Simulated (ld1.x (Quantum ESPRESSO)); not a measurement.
## nickel (Ni): RRKJ pseudisation with LDA (PZ), scalar-relativistic reference atom.

Ni (Z = 28), norm-conserving RRKJ (Kleinman–Bylander form), made with ld1.x (Quantum ESPRESSO) 7.5 (LDA (PZ), scalar-relativistic). Core [Ar], reference 3d8 4s2 4p0. Waves: 4p (bound, empty): rc 2.95 bohr; 3d (bound): rc 0.70 bohr; 4s (bound): rc 2.40 bohr. Local part: the s channel. Core correction: a·sin(br)/r model core inside 0.45 bohr.

All-electron outer shells of the reference configuration (LDA (PZ), scalar-relativistic, ld1.x):

```
shell  level (eV)  outermost node (bohr)  outermost maximum (bohr)
   3s     -110.50                   0.30                      0.64
   3p      -71.26                   0.27                      0.65
   3d       -9.14                      –                      0.63
   4s       -5.87                   0.92                      2.21
   4p       -1.34                   1.00                      3.14
```

Problem. Does the generator finish with these settings?

Solution. Yes, a potential is produced and its reference levels are reproduced.

Problem. Estimate the cutoffs (Ry, on a coarse ladder) from which the occupation-weighted sum of valence levels, in a spherical-Bessel basis at the reference potential, stays within 10 and 1 mRy of its value at 400 Ry.

Solution. 300 Ry and over 300 Ry.

Problem. What does a ghost test show?

Solution. No extra level below or beside the all-electron valence levels (p, d, s, f tested).

Problem. Which valence shell sets the plane-wave cutoff?

Solution. 3d: its level needs 300 Ry to come within 1 mRy, against 21 Ry for 4s.

Problem. Tests: 3d8 4s1 4p0; 3d8 4s0 4p0; 3d7 4s0 4p0; 3d8 4s1.5 4p0; 3d8.5 4s1.5 4p0; 3d8 4s0 4p2; 3d9 4s0 4p0. Which has the largest error in its energy relative to the reference configuration, and how large is it?

Solution. 3d7 4s0 4p0, with -522 meV (all-electron minus pseudo) on +65.06 eV.

The calculation behind this needed 2 s (wall time) on one thread (processor not recorded).
